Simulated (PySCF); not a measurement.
A species of formula C4H5BF2 has this rotational fingerprint, computed with PBE0-D3(BJ)/def2-SVP geometry optimisation, gas phase (PySCF):

```
Rotational constants : A = 5751, B = 1714, C = 1343 MHz
Dipole components    : |μa| = 2.32 D, |μb| = 0.19 D, |μc| = 0.00 D
Inertial defect      : -6.43 u·Å²
κ                    : -0.83
```

**Question.** Which candidate fits, each taken in the one conformer that was computed?
A. `[CH3:1][C:2]#[C:3][CH2:4][B:5]([F:6])[F:7]` with C3–C4–B5–F6 180°
B. `[CH2:1]=[CH:2]/[CH:3]=[CH:4]\[B:5]([F:6])[F:7]` with C1–C2–C3–C4 180°
C. `[F:1][B:2]([F:3])[CH2:4][C:5]1=[CH:6][CH2:7]1` with F1–B2–C4–C5 -117°, B2–C4–C5–C6 104°
D. `FB(F)C1=CCC1`

**Answer.** D. It is FB(F)C1=CCC1, an asymmetric top, point group Cs. The candidates at the same level (rigid rotor, commonest isotopes):

```json
{"SMILES": "C=C/C=C\\B(F)F", "A (MHz)": "6840", "B (MHz)": "1349", "C (MHz)": "1127", "μa (D)": "2.20", "μb (D)": "0.85", "μc (D)": "0.00", "Δ (u·Å²)": "-0.01", "point group": "–", "rotor": "near-prolate asymmetric top"}
{"SMILES": "CC#CCB(F)F", "A (MHz)": "7578", "B (MHz)": "1107", "C (MHz)": "977.4", "μa (D)": "1.14", "μb (D)": "0.87", "μc (D)": "0.00", "Δ (u·Å²)": "-6.27", "point group": "–", "rotor": "near-prolate asymmetric top"}
{"SMILES": "FB(F)C1=CCC1", "A (MHz)": "5751", "B (MHz)": "1714", "C (MHz)": "1343", "μa (D)": "2.32", "μb (D)": "0.19", "μc (D)": "0.00", "Δ (u·Å²)": "-6.43", "point group": "Cs", "rotor": "asymmetric top"}
{"SMILES": "FB(F)CC1=CC1", "A (MHz)": "5273", "B (MHz)": "1603", "C (MHz)": "1403", "μa (D)": "0.47", "μb (D)": "1.04", "μc (D)": "0.88", "Δ (u·Å²)": "-50.93", "point group": "C1", "rotor": "asymmetric top"}
```

`FB(F)CC1=CC1` has A 8 % too low; `C=C/C=C\B(F)F` has B 21 % too low; `CC#CCB(F)F` has B 35 % too low. In the right answer the mirror of this Cs structure is the ab plane, so μc vanishes by symmetry. No structure here is proved a minimum.

Cost: 4 timed runs behind this (PBE0-D3(BJ)/def2-SVP geometry optimisation; inputs of 12 atoms) took 36 to 82 s of wall time each, on one thread of Arm Neoverse N1 or Arm Neoverse V2 (where recorded). Some hosts were shared with other jobs, which can slow a run.
